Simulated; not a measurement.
Reactions of CH$_{9}$NSSi$_{2}$ (`NC([SiH3])S[SiH3]`).

Program: an electronic-structure code. Geometries: PBE0-D4/def2-TZVP. ΔE: electronic, gas phase. CBS: MP2 limit from def2 TZ/QZ plus the TZ coupled-cluster correction, frozen cores. This one scheme is used for every species. def2 core potentials past Kr. For As, Ge, In, Se outer-core shells are correlated without core-valence functions, which leaves a few kJ/mol of doubt a bond. Scalar relativity is left out up to krypton. One conformer a species, not always the lowest.

```csv
reaction,CCSD(T)/CBS(def2) (kJ/mol)
`NC([SiH3])S[SiH3]` + `CSS` → `CSS[SiH3]` + `NC([SiH3])S`,0
`NC([SiH3])S[SiH3]` + `NCBCl` → `[SiH3]NCBCl` + `NCS[SiH3]`,-36
`NC([SiH3])S[SiH3]` + H₂Se → `[SiH3][SeH]` + `NC([SiH3])S`,-2
`NC([SiH3])S[SiH3]` + `[OH][In]([Cl])[O][SiH3]` → `[SiH3][O][In]([Cl])[O][SiH3]` + `NC([SiH3])S`,-42
`NC([SiH3])S[SiH3]` + `[OH][GeH2][SiH3]` → `[SiH3][O][GeH2][SiH3]` + `NCS[SiH3]`,?
`NC([SiH3])S[SiH3]` + `CCB(O)S` → `CCB(S)O[SiH3]` + `NC([SiH3])S`,?
`NC([SiH3])S[SiH3]` + H₂S → `NC([SiH3])S` + `[SiH3]S`,5
`NC([SiH3])S[SiH3]` + `O[AsH2]` → `[SiH3]O[AsH2]` + `NCS[SiH3]`,-92
`NC([SiH3])S[SiH3]` + `CS[Si]O` → `CS[Si]O[SiH3]` + `NC([SiH3])S`,-33
`NC([SiH3])S[SiH3]` + `[SiH3]C[SeH]` → `[SiH3]C[Se][SiH3]` + `NCS[SiH3]`,?
```

**Question.** Fill in the missing values. (An estimate is asked.)

**Answer.** The calculation gave: `NC([SiH3])S[SiH3]` + `[OH][GeH2][SiH3]` → `[SiH3][O][GeH2][SiH3]` + `NCS[SiH3]`: -103.7 kJ/mol; `NC([SiH3])S[SiH3]` + `CCB(O)S` → `CCB(S)O[SiH3]` + `NC([SiH3])S`: -27.5 kJ/mol; `NC([SiH3])S[SiH3]` + `[SiH3]C[SeH]` → `[SiH3]C[Se][SiH3]` + `NCS[SiH3]`: -59.4 kJ/mol.

Largest T1 diagnostic: 0.015, for `[OH][In]([Cl])[O][SiH3]`.

Wall times of runs on species here (3 to 15 atoms): PBE0-D4/def2-TZVP relaxation (23 runs), 0.6 s to 3.7 min each on 2 to 4 threads, plus one NVIDIA H100 GPU for 3 of the runs; PBE0-D4/def2-TZVP vibrational analysis (15 runs), 2.9 s to 4.5 min each on 2 to 4 threads. They ran on various AMD EPYC, Arm Neoverse and Intel Xeon processors (where recorded). Some hosts and some GPUs were shared, so the times are rough. The program was a development build.
